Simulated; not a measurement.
`FC1[SiH2]C1=S`, relaxed with RKS PBE0-D4/def2-TZVP from a PBE-D4/def2-SVP geometry. The force threshold is 0.005 eV/Å; the program also tests the step.

Total charge 0; spin multiplicity 1.

Start:

```xyz
8

F     1.261   -1.372   -0.644
C     0.819   -0.074   -0.465
Si   -0.464   -0.102    1.028
C    -0.614    0.177   -0.813
S    -1.327    1.121   -1.929
H     1.590    0.664   -0.768
H    -0.489   -1.460    1.653
H    -0.776    1.045    1.939
```

Question: How much energy does the relaxation release, and in how many steps? (An estimate is asked.)

Answer: Computed: 0.35 eV, in 17 steps, 1 of them rejected.

Question: Which bonds change most? (An estimate is asked.)

Answer: The calculation gave: C2–C4 from 1.495 to 1.448 Å; C2–Si3 from 1.969 to 1.924 Å; F1–C2 from 1.383 to 1.349 Å; C4–S5 from 1.627 to 1.606 Å.

Question: Give the relaxed structure. (Estimate.)

Answer: The calculation gave: 
```xyz
8

F     1.460   -1.013   -1.140
C     0.809   -0.058   -0.444
Si   -0.435   -0.026    1.023
C    -0.524    0.392   -0.788
S    -1.509    0.235   -2.046
H     1.479    0.764   -0.160
H    -1.270   -1.170    1.439
H    -0.009    0.875    2.118
```

Wall times of runs on this molecule (8 atoms): PBE0-D4/def2-SVP single point, 4.2 s; PBE0-D4/def2-TZVP relaxation, 5.1 min; PBE0-D4/def2-TZVP vibrational analysis, 8.4 min. They ran on 2 threads of AMD EPYC. The hosts were shared with other jobs. The program was a development build.
